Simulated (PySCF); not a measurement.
## Do core-level shifts follow atomic charges?

Compound: Cu(acnac)(CO), C6H8CuNO2 (singlet state).
Geometry (PBE0-D3(BJ)/def2-SVP, Å), atoms numbered from 1 in this order:
```xyz
18
C6H8CuNO2 angstrom
Cu    -0.9488   -2.0239    0.0093
O      0.9388   -1.5310   -0.0060
C      1.3462   -0.3321   -0.0058
C      2.8437   -0.1643   -0.0179
C      0.5369    0.8158    0.0047
C     -0.8744    0.8417    0.0149
C     -1.5509    2.1894    0.0177
N     -1.6386   -0.2323    0.0192
H      3.1615    0.8861   -0.0207
H      3.2684   -0.6714    0.8623
H      3.2546   -0.6726   -0.9039
H      1.0453    1.7798    0.0032
H     -0.8317    3.0172    0.0418
H     -2.2144    2.2791    0.8926
H     -2.1765    2.2997   -0.8827
H     -2.6277    0.0010    0.0254
C     -1.5839   -3.7047    0.0115
O     -2.0049   -4.7605    0.0121
```

Binding energies: delta-SCF UKS SCAN, pcX-2 on the ionised atom (unc-x2c-TZVPall on a metal), pcseg-1 elsewhere, spin-free X2C (PySCF). Charges: PBE0/pcSseg-1 (pcSseg-2 on Cu) ground-state density, for the ionised atom.

```json
{"atom": "C5", "environment": "carbon bonded to 2 C and H", "C 1s (eV)": "289.24", "Mulliken (e)": "-0.288", "IAO (e)": "-0.356", "Hirshfeld (e)": "-0.149", "ESP (e)": "-1.101"}
{"atom": "C4", "environment": "carbon bonded to C and 3 H", "C 1s (eV)": "290.37", "Mulliken (e)": "-0.239", "IAO (e)": "-0.446", "Hirshfeld (e)": "-0.124", "ESP (e)": "-0.731"}
{"atom": "C7", "environment": "carbon bonded to C and 3 H", "C 1s (eV)": "290.85", "Mulliken (e)": "-0.224", "IAO (e)": "-0.437", "Hirshfeld (e)": "-0.114", "ESP (e)": "-0.687"}
{"atom": "C6", "environment": "carbon bonded to 2 C and N", "C 1s (eV)": "291.45", "Mulliken (e)": "+0.124", "IAO (e)": "+0.203", "Hirshfeld (e)": "+0.082", "ESP (e)": "+0.982"}
{"atom": "C3", "environment": "carbon bonded to 2 C and O", "C 1s (eV)": "291.73", "Mulliken (e)": "+0.272", "IAO (e)": "+0.336", "Hirshfeld (e)": "+0.114", "ESP (e)": "+0.974"}
```

How well does each charge scheme correlate with the binding energies over these sites?

ESP: r = 0.88, slope 0.9 eV per e; Hirshfeld: r = 0.86, slope 6.8 eV per e; Mulliken: r = 0.85, slope 3.3 eV per e; IAO: r = 0.75, slope 2.0 eV per e. On 5 points no scheme stands out.

The point-charge model writes a binding energy as kq + V + constant, with V the potential of the other atoms' charges at the site. What does it give with the Mulliken charges?

V = Σ 14.40 eV Å × q/r over all other atoms: +2.00 eV at C5, +3.90 eV at C4, +3.62 eV at C7, -5.99 eV at C6, -7.45 eV at C3. Fitting binding energy − V to q gives k = 24.4 eV per e and leaves an rms residual of 0.91 eV, against 0.46 eV for the fit on q alone. The model has no term for differences in relaxation between sites.

The unrestricted hole states depart most from a pure doublet (⟨S²⟩ = 0.75; over 0.85 named) for C 1s of C3 (0.94), which makes this value less certain. Isolated species at its PBE0-D3(BJ)/def2-SVP geometry, gas phase. Metal 2p energies of this one-determinant scheme are less reliable than its 1s energies.

Of two timed runs behind this (inputs of 18 atoms), the shorter took 2 min of wall time and the longer 4.5 min, on 2 threads of Intel Xeon Platinum 8175M. For example: PBE0/pcSseg-1 Cu:pcSseg-2 NMR shielding, 2 min. The hosts were shared with other jobs, which can slow a run.
